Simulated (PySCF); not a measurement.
# LrOI, singlet: data card

Method: PBE0 in PySCF with Lr Stuttgart RSC 1997 with ECP60, O def2-SVP, I def2-SVP with ECP28; scalar-relativistic core potentials, no spin–orbit coupling; density-fitted integrals.

The structure is a minimum.

```xyz
3
charge 0 multiplicity 1, angstrom
Lr   -0.6648    0.0000   -0.5454
O    -2.1483    0.0000    0.5226
I     1.6417    0.0000    1.0580
```

```
Point group                                                                   : Cs
Bond lengths                                                                  : Lr–I 2.809 Å, Lr–O 1.828 Å
Bond angles                                                                   : I–Lr–O 109.4°
Principal polarisabilities                                                    : 51.2, 64.8, 96.6 bohr³
Heat capacity Cp at 298.15 K                                                  : 51.6 J/(mol K)
Rotational symmetry number                                                    : 1
Principal quadrupole moments (Buckingham, traceless) about the centre of mass : -23.06, 10.04, 13.02 D Å
Zero-point energy                                                             : 6.8 kJ/mol
Entropy at 298.15 K and 1 bar                                                 : 326.1 J/(mol K)
Dipole moment                                                                 : 7.22 D
Highest occupied level                                                        : -6.91 eV
Lowest empty level                                                            : -3.23 eV
Enthalpy at 298.15 K above 0 K                                                : 13.48 kJ/mol
Rotational constants                                                          : 0.3902, 0.02365, 0.0223 cm⁻¹
```

Harmonic modes (masses in u: Lr 262.110, O 15.995, I 126.904):
| symmetry | ω (cm⁻¹) | IR (km/mol) | μ (u) |
| --- | --- | --- | --- |
| a' | 128 | 9.1 | 21.47 |
| a' | 171 | 31.2 | 64.76 |
| a' | 846 | 153 | 16.92 |

Charges (e):
| atom | Mulliken | Löwdin | polar tensor | Mayer order to Lr1 |
| --- | --- | --- | --- | --- |
| Lr1 | 0.77 | -0.16 | 1.46 | – |
| O2 | -0.45 | -0.21 | -0.94 | 2.32 |
| I3 | -0.32 | 0.37 | -0.52 | 1.17 |

Mulliken populations on Lr1 (electrons outside its core potential): s 4.43, p 12.29, d 11.43, f 14.09.

Formally Lr is in oxidation state +3, d0. The polar-tensor charge on Lr, 1.46, is far below the formal one.

Only a few start shapes were tried, so a lower isomer may exist. Spin–orbit coupling, left out here, can matter for elements this heavy.

The final relaxation and frequency run took about 5 core-minutes on a shared host.
